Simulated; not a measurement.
All-electron atom: Pt VI in [Kr] 4d10 4f14 5s2 5p5.75 5d5.25 (fractional occupations, a model configuration). Calculated with a radial shooting solver on a logarithmic mesh with Libxc functionals: Dirac Kohn-Sham, LDA (Slater exchange, Perdew-Wang correlation), spin-unpolarised, spherical densities, finite nucleus; open shells are shared between the two j in proportion to 2j + 1; Fermi nuclear charge, rms radius 5.427 fm.

Spin-orbit splittings of the eigenvalues, e(l+1/2) - e(l-1/2), with zeta = 2 splitting/(2l+1) and mean radii in bohr:

| shell | occ. | splitting (eV) | zeta (eV) | <r> j=l-1/2 | <r> j=l+1/2 |
|---|---|---|---|---|---|
| 2p | 6 | 1727 | 1151 | 0.05908 | 0.06751 |
| 3p | 6 | 379.6 | 253.0 | 0.1769 | 0.1924 |
| 3d | 10 | 81.90 | 32.76 | 0.1676 | 0.1724 |
| 4p | 6 | 90.67 | 60.44 | 0.4180 | 0.4521 |
| 4d | 10 | 16.87 | 6.749 | 0.4617 | 0.4730 |
| 4f | 14 | 3.474 | 0.9924 | 0.5105 | 0.5176 |
| 5p | 5.75 | 15.95 | 10.64 | 1.012 | 1.099 |
| 5d | 5.25 | 1.961 | 0.7844 | 1.360 | 1.394 |

The run behind this took 0.2 s (wall time) on one thread (processor not recorded).
